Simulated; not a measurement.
Nd I, configuration [Xe] 4f4 6s1.5 5d0.5 (fractional occupations, a model configuration).

All-electron calculation, scalar-relativistic Kohn-Sham, r2SCAN, spin-polarised, spherical densities, finite nucleus; open shells are filled with parallel spins first (spin-orbit coupling, left out, can overturn this in heavy ions); meta-GGA in the generalised Kohn-Sham scheme; Fermi nuclear charge, rms radius 4.9123 fm. Program: a radial shooting solver on a logarithmic mesh with Libxc functionals.

Energy parts (eV):
total: -261899.37
kinetic: 278730.32
electron-nucleus: -636104.19
Hartree: 101537.46
exchange-correlation: -6062.95

Orbitals (lengths in bohr, moments of r in powers of bohr; r(max) is where P^2 peaks; r(90%) holds 90 % of the orbital's charge):
orbital  occ.  eigenvalue (eV)   <1/r>   r(max)  r(90%)
1s up       1        -43466.45   66.04  0.01510  0.0427
1s down     1        -43466.45   66.04  0.01510  0.0427
2s up       1        -7049.463   15.27  0.08545   0.156
2s down     1        -7049.469   15.27  0.08545   0.156
2p up       3        -6298.411   14.39  0.06893   0.145
2p down     3        -6298.411   14.39  0.06893   0.145
3s up       1        -1536.610   5.577   0.2434   0.390
3s down     1        -1535.292   5.581   0.2434   0.390
3p up       3        -1298.425   5.263   0.2385   0.396
3p down     3        -1297.100   5.267   0.2384   0.395
3d up       5        -968.0415   4.985   0.1964   0.377
3d down     5        -966.9915   4.989   0.1963   0.377
4s up       1        -309.6591   2.320   0.5655   0.872
4s down     1        -305.9343   2.321   0.5652   0.872
4p up       3        -231.2737   2.139   0.5901   0.935
4p down     3        -227.4693   2.140   0.5896   0.935
4d up       5        -119.4581   1.869   0.6190    1.06
4d down     5        -115.5359   1.870   0.6183    1.06
4f up       4          -1.9034   1.251   0.6619    1.96
5s up       1         -41.8013  0.8967    1.319    2.12
5s down     1         -39.4816  0.8792    1.332    2.16
5p up       3         -22.8519  0.7574    1.494    2.53
5p down     3         -21.0259  0.7419    1.512    2.57
5d up     0.5          -1.7963  0.4058    2.221    5.56
5d down     0          -0.6070  0.3618    2.240    6.70
6s up       1          -3.6651  0.2783    3.849    6.55
6s down   0.5          -2.6940  0.2479    4.188    7.43

The highest occupied level is 5d up at -1.796 eV. The density falls to 0.001 e/bohr^3 at r = 5.26 bohr.

Timing: the run behind this took 0.31 s (wall time) on one thread (processor not recorded).
